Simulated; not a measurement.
Results of a calculation; reference values are marked as such.
All-electron atom: I in [Kr] 4d10 5s2 5p5 (the NIST ground configuration). Code: a radial shooting solver on a logarithmic mesh with Libxc functionals. Model: Dirac Kohn-Sham, PBE, spin-unpolarised, spherical densities, finite nucleus; open shells fill j = l - 1/2 first; Fermi nuclear charge, rms radius 4.75 fm.

Normalised radial functions P(r) = r R(r) (large component), r in bohr:

```
   r/bohr * 4d3/2, o 5s1/2 (the largest magnitude, 1.14, reaches the edge; | marks zero, & curves that meet)
 0.003453                             * o
 0.003988                             * o
 0.004643                             * o
 0.005362                             * o
 0.006193                             * o
 0.007152                             * o
  0.00826                             *  o
 0.009539                             *  o
  0.01102                             *  o
  0.01272                             *  o
  0.01469                             *  o
  0.01697                             *  o
   0.0196                             * o
  0.02263                             * o
  0.02614                             |&
  0.03019                             |&
  0.03486                             o*
  0.04026                            o| *
   0.0465                           o | *
   0.0537                          o  |  *
  0.06201                         o   |   *
  0.07162                         o   |    *
  0.08271                         o   |      *
  0.09629                         o   |        *
   0.1112                          o  |          *
   0.1284                            o|           *
   0.1483                             | o           *
   0.1713                             |   o          *
   0.1978                             |     o        *
   0.2285                             |      o     *
   0.2638                             |     o   *
   0.3047                             |   o *
   0.3519                             *o
   0.4064                      *  o   |
   0.4694               *      o      |
   0.5421         *         o         |
    0.626    *              o         |
    0.723  *                   o      |
   0.8349  *                        o |
   0.9643    *                        |   o
    1.114        *                    |         o
    1.286            *                |              o
    1.485                 *           |                  o
    1.715                     *       |                   o
    1.997                        *    |                 o
    2.306                          *  |               o
    2.663                            *|           o
    3.076                            *|        o
    3.552                             *     o
    4.103                             *  o
    4.738                             * o
    5.472                             *o
    6.319                             &
    7.298                             &
    8.428                             &
```

4d3/2: eigenvalue -51.146 eV, 1 radial node at r = 0.351 bohr, <r> = 0.915 bohr, 90 % of the charge inside 1.40 bohr. 5s1/2: eigenvalue -17.325 eV, 4 radial nodes at r = 0.0338, 0.134, 0.358, 0.883 bohr, <r> = 1.97 bohr, 90 % of the charge inside 2.88 bohr.

The run behind this took 0.11 s of wall time on one thread (processor not recorded).
